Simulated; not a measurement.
Reactions of `S[SiH2][GaH2]`.

Computed with an electronic-structure code on PBE0-D4/def2-TZVP structures; ΔE is electronic, products minus reactants. CCSD(T)/CBS is the MP2 limit (def2-TZVPP, def2-QZVPP) plus CCSD(T) − MP2 in def2-TZVPP, frozen cores. This one scheme is used for every species. Open shells (•) are unrestricted, without spin–orbit coupling. For Ga outer-core shells are correlated without core-valence functions, which leaves a few kJ/mol of doubt a bond. Scalar relativity is left out up to krypton. Each species was taken in one conformer, which may not be the lowest.

Problem. Order these by ΔE at CCSD(T)/CBS, lowest first. (Best estimate.)
A. `S[SiH2][GaH2]` + `C=CF` → `C=[C](F)[GaH2]` + `[SiH3]S`
B. `S[SiH2][GaH2]` → `[GaH2]`• + `[SiH2]S`•
C. `S[SiH2][GaH2]` + NH₃ → `N[SiH2]S` + `[GaH3]`
D. `S[SiH2][GaH2]` → `[SiH3][GaH][SH]`
E. `S[SiH2][GaH2]` + CH₃OH → `CO[SiH2]S` + `[GaH3]`
F. `S[SiH2][GaH2]` + `N[SiH3]` → `[SiH3]N[SiH2]S` + `[GaH3]`
G. `S[SiH2][GaH2]` → `[GaH3]` + `[SiH]S`

Solution. E (-0.78 eV), D (-0.61 eV), F (-0.52 eV), C (-0.33 eV), A (+0.18 eV), G (+1.89 eV), B (+3.18 eV).

Largest T1 diagnostic: 0.016, for `[SiH]S`.

Wall-clock times of runs on species here: PBE0-D4/def2-TZVP vibrational analysis (13 runs), 7.5 s to 2.4 min each. They ran on 2 to 4 threads of various AMD EPYC, Arm Neoverse and Intel Xeon processors (where recorded), plus one NVIDIA H100 GPU for one of the runs. Some shared hosts and GPUs; development build.
